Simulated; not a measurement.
Ionisation ladder of krypton, from Kr V to Kr XV. Each ion is in the ground configuration listed by NIST, and IE = E(next ion) - E(this ion). Method: scalar-relativistic Kohn-Sham, PBE, spin-polarised, spherical densities, finite nucleus; open shells are filled with parallel spins first; Fermi nuclear charge, rms radius 4.1884 fm; computed with a radial shooting solver on a logarithmic mesh with Libxc functionals.

species      configuration  E (hartree)  IE, Delta-SCF (eV)  <r> HOMO (bohr)  IE, NIST (eV)       kind  error (eV)
Kr V     [Ar] 3d10 4s2 4p2  -2785.64951              64.236             1.59           64.7  semi-emp.      -0.454
Kr VI    [Ar] 3d10 4s2 4p1  -2783.28889              77.687             1.54           78.5  semi-emp.      -0.803
Kr VII       [Ar] 3d10 4s2  -2780.43394              109.85             1.36         109.13     theory        +0.7
Kr VIII      [Ar] 3d10 4s1  -2776.39716              127.32             1.33         125.80       exp.        +1.5
Kr IX            [Ar] 3d10  -2771.71817              233.20            0.541            233  semi-emp.        +0.2
Kr X              [Ar] 3d9  -2763.14829              270.32            0.526            268     theory        +2.3
Kr XI             [Ar] 3d8  -2753.21424              309.06            0.512            308     theory        +1.1
Kr XII            [Ar] 3d7  -2741.85648              349.31            0.499            350     theory        -0.7
Kr XIII           [Ar] 3d6  -2729.01940              390.96            0.487            391     theory        0.0
Kr XIV            [Ar] 3d5  -2714.65179              447.13            0.471            446     theory        +1.1
Kr XV             [Ar] 3d4  -2698.21999              493.31            0.460            492     theory        +1.3

Reference values: NIST Atomic Spectra Database (exp. = measured, semi-emp. = semi-empirical, theory = theoretical value adopted there). Errors are taken from the NIST values before rounding. The ionisation energy per charge of the ion left behind rises most, in proportion, at Kr IX ([Ar] 3d10), from 15.915 to 25.911 eV. Against the entries that are not theoretical the mean signed error is -0.1 % and the largest +1.2 %. Open shells are spherical and high-spin; term and fine-structure splittings are not resolved.

Run times: 12 timed runs behind this needed 0.09 to 2.5 s of wall time each (median 0.1 s), on one thread (processor not recorded).
